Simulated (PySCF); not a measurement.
# Core-level binding energies of `C[As](C)CCF`

C4H10AsF.
Bonds: C1–As2, As2–C3, As2–C4, C4–C5, C5–F6. Hydrogens: H7, H8, H9 on C1; H10, H11, H12 on C3; H13, H14 on C4; H15, H16 on C5.

Computed, not measured: delta-SCF UKS SCAN, pcX-2 on the ionised atom, pcseg-1 elsewhere, spin-free X2C (PySCF). Binding energies are ΔSCF values: E(core-ionised, relaxed orbitals) − E(ground state) at a fixed geometry, referred to the vacuum level.

Task: List the computed XPS lines with their assignment.

Result: 
```csv
atom(s),bonded to,level,binding energy (eV),above the level's lowest (eV),count
F6,C,F 1s,692.24,0.00,1
C5,"F, C and 2 H",C 1s,292.99,+2.95,1
C4,"C, 2 H and As",C 1s,290.39,+0.35,1
C1/C3,3 H and As,C 1s,290.04,0.00,2
```

Lowest listed C 1s: C1/C3, bonded to 3 H and As. Highest, 2.95 eV above it: C5, bonded to F, C and 2 H. The widest gap between neighbouring values is 2.60 eV, between 290.39 and 292.99 eV.

Task: Which photon energy gives electrons from C 1s of C1/C3 a kinetic energy of 50 eV, and what is their de Broglie wavelength?

Result: hν = 290.04 + 50 = 340.04 eV, recoil neglected; λ = 12.264 Å/√(E/eV) = 1.73 Å.

One atom of each set of topologically equivalent atoms was ionised and stands for the set; in this conformer not all members are related by symmetry, and their own values weren't computed. No level of arsenic is listed. Isolated species at its PBE0-D3(BJ)/def2-SVP geometry (one conformer only).

Shape of the structure used: `[CH3:1][As:2]([CH3:3])[CH2:4][CH2:5][F:6]`: C1–As2–C4–C5 84°, As2–C4–C5–F6 -58°.

Time and hardware: the PySCF run behind this (16 atoms in its input) needed 46 s on one thread (processor not recorded).
